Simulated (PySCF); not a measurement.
System: SiH$_{2}$Cl$_{2}$ (charge 0, triplet). SMILES of the parent species: Cl[SiH2]Cl
Geometry from a B3LYP-D3(BJ)/def2-TZVP (unnamed code) optimisation:
```
Si
H 1 1.4834
H 1 1.5861 2 104.95
Cl 3 1.9540 1 88.90 2 -88.38
Cl 1 2.0918 2 107.38 3 103.38
```
Charge 0, spin multiplicity 3.

Dispersion corrections to the total energy (kcal/mol) from the dftd3 and dftd4 libraries through PySCF: D3(BJ) without and D4 with the three-body term, each with the damping fitted for the functional named.

```
functional  D3(BJ)          D4
----------  ------  ----------
CAM-B3LYP    -2.34       -2.29
B2PLYP       -2.51  (withheld)
B2GP-PLYP    -2.70       -1.11
PBE          -2.58       -2.62
TPSS         -3.39  (withheld)
HSE06        -1.97  (withheld)
BLYP         -5.95       -5.71
```

Problem. What belongs in the gaps?

Solution. 
- B2PLYP, D4: -1.81
- TPSS, D4: -3.52
- HSE06, D4: -2.09
